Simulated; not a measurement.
Q: Coulomb parameter of the 5d shell of the osmium ion Os2+ in the model configuration [Xe] 4f14 5d4.5 6s1.5, as a second difference U = [E(n + 0.5) + E(n - 0.5) - 2 E(n)] / (0.5)^2 with all orbitals relaxed. "Bare": the charge of the atom changes with n. "Screened": the 6s shell takes up the change at fixed total charge, which measures U(5d,5d) + U(6s,6s) - 2 U(5d,6s). All-electron calculation, Dirac Kohn-Sham, PBE, spin-unpolarised, spherical densities, point nucleus; open shells are shared between the two j in proportion to 2j + 1. Program: a radial shooting solver on a logarithmic mesh with Libxc functionals. Estimate both.

A: U(bare) = 11.913 eV, U(screened by 6s) = 1.123 eV.

Timing: 5 timed runs behind this took 0.25 s of wall time each, on one thread (processor not recorded).
